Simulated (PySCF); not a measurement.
This PySCF input asks for the NMR shieldings of `O=COc1cccccc1=O`, C8H6O3; the geometry comes from GFN2-xTB.

```python
import basis_set_exchange as bse
import numpy as np
from pyscf import gto, dft
from pyscf.prop import nmr

atoms = """
O     2.751890   -1.206860    0.912231
C     3.022723   -0.401295    0.078012
O     2.203386    0.527935   -0.427053
C     0.838190    0.364348   -0.250018
C     0.158584    1.436713    0.222616
C    -1.230302    1.589504    0.448389
C    -2.197811    0.637821    0.394163
C    -2.054137   -0.737523    0.074444
C    -0.978247   -1.404606   -0.400358
C     0.361097   -0.950061   -0.736090
O     1.121979   -1.654078   -1.381792
H     4.023471   -0.248054   -0.354950
H     0.768471    2.305134    0.442544
H    -1.535320    2.586517    0.738218
H    -3.204184    0.948293    0.643822
H    -2.956354   -1.323392    0.207852
H    -1.100435   -2.458364   -0.621939
"""
names = dict.fromkeys(["O", "C", "H"], "pcSseg-1")
basis = {el: gto.basis.parse(bse.get_basis(n, elements=[el], fmt="nwchem")) for el, n in names.items()}
mol = gto.M(atom=atoms, basis=basis, charge=0, verbose=0)
mf = dft.RKS(mol, xc="PBE0")
mf.grids.level = 2
mf.grids.alignment = dft.numint.BLKSIZE   # the property module wants whole blocks of grid points
mf.conv_tol = 1e-9
mf.kernel()

calc = nmr.RKS(mf)   # GIAO
C = mf.mo_coeff
Co = C[:, mf.mo_occ > 0]
resp = mf.gen_response(singlet=True, hermi=2)
def vind(x):   # induced exchange potential for any number of trial vectors
    d = np.einsum("pi,xij,qj->xpq", C, 2 * x.reshape(-1, C.shape[1], Co.shape[1]), Co, optimize=True)
    return np.einsum("xpq,pi,qj->xij", resp(d - d.transpose(0, 2, 1)), C, Co, optimize=True).ravel()
mo1, _ = nmr.rhf.solve_mo1(calc, with_cphf=vind)
sigma = calc.kernel(mo1)
for i, s in enumerate(sigma):   # ppm
    w = np.linalg.eigvalsh((s + s.T) / 2)
    print("%2d %-2s iso %8.1f  s11 %8.1f  s22 %8.1f  s33 %8.1f" % (i, mol.atom_pure_symbol(i), w.mean(), *w))
```

Q: What does it print?

A: 
```
 0 O  iso   -132.9  s11   -420.8  s22   -255.1  s33    277.3
 1 C  iso     24.7  s11    -87.3  s22     73.6  s33     87.7
 2 O  iso     75.3  s11    -61.0  s22     97.8  s33    189.2
 3 C  iso     16.3  s11    -73.3  s22     28.6  s33     93.6
 4 C  iso     57.6  s11    -45.4  s22     59.6  s33    158.5
 5 C  iso     48.3  s11    -65.7  s22     45.6  s33    164.8
 6 C  iso     47.1  s11    -65.6  s22     44.5  s33    162.3
 7 C  iso     46.4  s11    -74.4  s22     47.3  s33    166.3
 8 C  iso     37.9  s11    -55.5  s22     31.5  s33    137.9
 9 C  iso      6.8  s11    -82.1  s22      6.1  s33     96.4
10 O  iso   -249.1  s11   -776.7  s22   -309.7  s33    339.0
11 H  iso     23.6  s11     19.8  s22     23.1  s33     27.8
12 H  iso     24.3  s11     20.4  s22     23.3  s33     29.0
13 H  iso     24.5  s11     21.2  s22     24.5  s33     27.7
14 H  iso     24.5  s11     21.4  s22     24.2  s33     27.8
15 H  iso     24.2  s11     21.0  s22     23.8  s33     27.9
16 H  iso     24.2  s11     21.2  s22     23.0  s33     28.5
```

These numbers come from an equivalent density-fitted implementation of the same equations, which agrees with the script to about 0.01 ppm for H and up to a few tenths of a ppm for heavy atoms, so last digits may differ.

Size and cost of the density-fitted run: 217 basis functions, 42 s wall time on 1 thread of an Arm Neoverse V1, shared host; peak memory 1 GiB.
